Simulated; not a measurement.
Problem. The mean radii <r> (bohr) of the occupied orbitals of an atom or ion are listed with their occupations. All-electron calculation, Dirac Kohn-Sham, PBE, spin-unpolarised, spherical densities, point nucleus. Program: a radial shooting solver on a logarithmic mesh with Libxc functionals.

| orbital | occ. | <r> |
|---|---|---|
| 1s1/2 | 2 | 0.01063 |
| 2s1/2 | 2 | 0.04373 |
| 2p1/2 | 2 | 0.03450 |
| 2p3/2 | 4 | 0.04706 |
| 3s1/2 | 2 | 0.1153 |
| 3p1/2 | 2 | 0.1074 |
| 3p3/2 | 4 | 0.1297 |
| 3d3/2 | 4 | 0.1109 |
| 3d5/2 | 6 | 0.1171 |
| 4s1/2 | 2 | 0.2480 |
| 4p1/2 | 2 | 0.2445 |
| 4p3/2 | 4 | 0.2860 |
| 4d3/2 | 4 | 0.2781 |
| 4d5/2 | 6 | 0.2894 |
| 4f5/2 | 6 | 0.2696 |
| 4f7/2 | 8 | 0.2749 |
| 5s1/2 | 2 | 0.4960 |
| 5p1/2 | 2 | 0.5077 |
| 5p3/2 | 4 | 0.5921 |
| 5d3/2 | 4 | 0.6346 |
| 5d5/2 | 6 | 0.6614 |
| 6s1/2 | 2 | 1.051 |
| 6p1/2 | 2 | 1.144 |
| 5f5/2 | 6 | 0.8208 |
| 6p3/2 | 4 | 1.393 |
| 5f7/2 | 8 | 0.8428 |
| 7s1/2 | 1 | 2.574 |
| 6d3/2 | 1.6 | 1.906 |
| 6d5/2 | 2.4 | 2.026 |

Name the element and its charge. Open shells, if any, are shared by 2j + 1.

Solution. Z = 107, bohrium, charge +2: Bh2+ in [Rn] 5f14 6d4 7s1. The 1s radius gives Z: for a bare nucleus <r> = (2 gamma + 1)/(2Z) with gamma = sqrt(1 - (Z/c)^2), 0.01051 bohr for Z = 107, and screening makes it slightly larger (0.01063 here). The occupations add up to 105, and the charge is Z minus that.

Cost: the calculation behind this took 0.28 s on one thread (processor not recorded).
